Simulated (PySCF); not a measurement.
# A survey of $^{29}$Si NMR shifts

No solvent model, one averaged value for each set of equivalent atoms, relativity neglected, one conformer. Structure optimised with GFN2-xTB; shielding tensors at PBE0/pcSseg-1 (GIAO); PySCF 2.14.0 with density-fitted response routines.

Shieldings were converted by a linear fit to measured shifts: $^{29}$Si (scatter 8.9 ppm rms, 25.8 ppm with the 6 outliers that the fit left out vs TMS, solution or neat liquid). A few per cent of atoms miss by over 2 rms, more outside the fitted compound classes.

(1) Give the $^{29}$Si shifts of `CN(C)[SiH2]O[SiH2]O[SiH3]`, `COC(=O)[C@H](C)O[SiH3]`.

(2) Match the shifts -16.2, -31.5, -43.6, -68.0, -102.1, -129.7 ppm to `Cc1oc([Si](C)(C)C)cp1`, `O=CO[Si@@H]1COCCC1=O`, `C=C[C@@H]1O[SiH2]O[C@@H](C=O)O1`, `CC(C)[C@@H](C)[C@@H]1C[SiH2]1`, `O=[P@]1(C2CC2)CC=C([SiH3])C1`, `C=C(C)[C@@H]1[SiH2][C@H]1SC`.

Answers

(1) 
```csv
compound,environment,δ (ppm)
[CH3:1][N:2]([CH3:3])[SiH2:4][O:5][SiH2:6][O:7][SiH3:8],"Si4: silicon bonded to N, O, 2 H",-39.7
[CH3:1][N:2]([CH3:3])[SiH2:4][O:5][SiH2:6][O:7][SiH3:8],"Si8: silicon bonded to O, 3 H",-45.6
[CH3:1][N:2]([CH3:3])[SiH2:4][O:5][SiH2:6][O:7][SiH3:8],"Si6: silicon bonded to 2 O, 2 H",-50.4
COC(=O)[C@H](C)O[SiH3],"silicon bonded to O, 3 H",-45.4
```

(2) -16.2: Cc1oc([Si](C)(C)C)cp1 (silicon bonded to 4 C); -31.5: C=C[C@@H]1O[SiH2]O[C@@H](C=O)O1 (silicon bonded to 2 O, 2 H, in a 6-membered ring); -43.6: O=CO[Si@@H]1COCCC1=O (silicon bonded to 2 C, O, H, in a 6-membered ring); -68.0: O=[P@]1(C2CC2)CC=C([SiH3])C1 (silicon bonded to C, 3 H); -102.1: C=C(C)[C@@H]1[SiH2][C@H]1SC (silicon bonded to 2 C, 2 H, in a 3-membered ring); -129.7: CC(C)[C@@H](C)[C@@H]1C[SiH2]1 (silicon bonded to 2 C, 2 H, in a 3-membered ring).

Run times: 8 timed runs behind this (PBE0/pcSseg-1 NMR shielding; inputs of 18 to 24 atoms) took 24 s to 3.1 min of wall time each (median 1.8 min), on one thread of various AMD EPYC, Arm Neoverse and Intel Xeon processors (where recorded). Some hosts were shared with other jobs, which can slow a run.
